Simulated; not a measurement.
Geometry (Å), basis def2-TZVPD:
```xyz
2

Sr     0.00000     0.00000    -0.76714
Cl     0.00000     0.00000     1.71478
```

Output of a run of the program:

```
WARN dft: RAYON_NUM_THREADS=1 ignored (pool sized by the plan → 1); use --threads N
Functional definition: wB97X-V
integrals: 0.04 GiB planned
602 factors; their error is unknown
integrals: 0.07 GiB planned
167 factors; integrals over basis functions are off by at most 4.2e-5 eV
mean field: 0.42 GiB planned
mean field evaluation 1: about -13346.0001 eV, gradient 1.9e1 eV
mean field evaluation 2: about -13347.3603 eV, gradient 1.1e1 eV
mean field evaluation 4: about -13347.6865 eV, gradient 4.5e-1 eV
mean field evaluation 8: about -13347.7005 eV, gradient 6.3e-2 eV
mean field evaluation 16: about -13347.7205 eV, gradient 9.6e-4 eV
mean field evaluation 32: about -13346.9595 eV, gradient 2.9e0 eV
mean field -13347.72053180 eV, -490.5196821338 hartree, gradient 2.0e-5 eV, S^2 2.003133; 5 other end points of the search recorded, 0 dependent functions left out
reference -13347.72053367 eV, -490.5196822023 hartree; 14, 12 occupied and 65, 67 virtual orbitals, 602 factors
Total energy: -13347.72053367 eV, -490.5196822023 hartree
```

Write an input that produces this run.

Several could match; the one computed here: 
Input:
```yaml
crystal:
  periodic: [false, false, false]
  atoms:
    - {symbol: Sr, position_ang: [-0.00000000, -0.00000000, -0.76713990]}
    - {symbol: Cl, position_ang: [0.00000000, 0.00000000, 1.71478330]}
basis:
  gaussian:
    orbitals: def2-TZVPD
hamiltonian:
  xc: {name: wB97X-V}
total_charge: 1
magnetization: {spin_polarized: true, initial_magnetization: 2}
```
